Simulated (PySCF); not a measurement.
[Dy(Cp)]+ at several levels of theory

Computed with PySCF 2.14.0 (density fitting, no spin-orbit coupling) at the geometry relaxed with PBE0:

```xyz
11
[Dy(Cp)]+ (singlet in the valence; each metal's 4f electrons, 10 of them, lie in its core potential, out of spins and levels)
Dy    0.0000    0.0000   -0.6406
C     1.2077    0.0000    1.7370
C     0.3732    1.1486    1.7370
C    -0.9770    0.7099    1.7370
C    -0.9770   -0.7098    1.7370
C     0.3732   -1.1486    1.7370
H     2.2980    0.0000    1.8000
H     0.7101    2.1856    1.8000
H    -1.8591    1.3508    1.8000
H    -1.8592   -1.3507    1.8000
H     0.7101   -2.1856    1.8000
```

```tsv
level	basis	state	HOMO (eV)	gap (eV)	charge on Dy1 (e)	population of f-type functions on Dy1 (polarisation alone where 4f lies in the core)	dipole about the centre of mass (D)	largest force component (eV/Å)
PBE0	Dy lcecp-0-SVP with ECP56, C def2-SVP, H def2-SVP	singlet	–	–	1.08	0.01	5.94	0.00
HF	the same	singlet	–	–	1.23	0.01	6.76	1.10
```

In the lcecp rows the 4f levels are missing from HOMO and gap, and the state counts the valence alone.

Charges are Mulliken's, which hang on the basis. The relaxation used the grid (50, 194), these runs (75, 302) or, all-electron (x2c bases, spin-free X2C Hamiltonian), (99, 590).

Task: What does M06-L with Dy lcecp-0-SVP with ECP56, C def2-SVP, H def2-SVP give here?

Result: state singlet, charge on Dy1 (e) 1.14, population of f-type functions on Dy1 (polarisation alone where 4f lies in the core) 0.01, dipole about the centre of mass (D) 6.30, largest force component (eV/Å) 0.58. Time: 25 s on 2 threads of Intel(R) Xeon(R) Platinum 8259CL CPU @ 2.50GHz (Skylake/Cascade Lake), on a shared host, from an already converged density.

An lcecp potential fixes the number of 4f electrons, so in runs with it no electron can move into or out of that shell; real Dy(II) is rare or takes another configuration.
